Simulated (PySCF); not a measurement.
Ligand exchange on a metal centre used in film growth or etching (W Cl-NH2). Isolated molecules, 0 K electronic values unless said otherwise. One relaxed conformer stands for each flexible species; it need not be the lowest.

Computed with TPSSh-D3(BJ)/def2-TZVP // r2SCAN-D4/def2-SVP in PySCF 2.14.0. 

| species | mean distance from the central atom to its bonded neighbours (Å) | HOMO (eV) | HOMO–LUMO gap (eV) | coordination number |
|---|---|---|---|---|
| 0 of 6 Cl replaced by NH2 | 2.313 | -8.51 | 2.91 | 6 |
| 2 of 6 Cl replaced by NH2 ([W(Cl)4(NH2)2]) | 2.217 | -7.56 | 2.81 | 6 |
| 3 of 6 Cl replaced by NH2 | 2.167 | -7.31 | 3.61 | 6 |
| 4 of 6 Cl replaced by NH2 ([W(Cl)2(NH2)4]) | 2.121 | -6.62 | 3.64 | 6 |
